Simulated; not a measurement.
Process, species as SMILES: [TeH][Ge]([TeH])([TeH])[TeH] -> [Te][Ge]([TeH])([TeH])[TeH] + H atom (the H-Te bond at the site shown breaks; other sites are not compared here)
Structures are relaxed separately at B3LYP-D3(BJ)/def2-TZVP, one conformer each, not searched for the lowest.

Quantity: bond dissociation energy (electronic energy difference), in kcal/mol. Correlated levels leave the core frozen unless marked. Open shells are spin-unrestricted. No spin-orbit coupling. The frozen core is the preceding noble-gas configuration, with the filled d and f shells of earlier blocks. In def2 rows, elements after Kr have scalar-relativistic effective core potentials. STO-3G rows are all-electron and non-relativistic. CBS marks a two-point X^-3 extrapolation of the correlation energy; Hartree-Fock from the larger set.

| level | program | bond dissociation energy (kcal/mol) |
|---|---|---|
| HF/STO-3G | unnamed code | 75.2 |
| HF/def2-SVP | unnamed code | 51.7 |

Predict the CCSD(T)/CBS(def2-TZVPP,def2-QZVPP) result.

72.8 kcal/mol, so HF/def2-SVP differs from it by -21.1 kcal/mol.
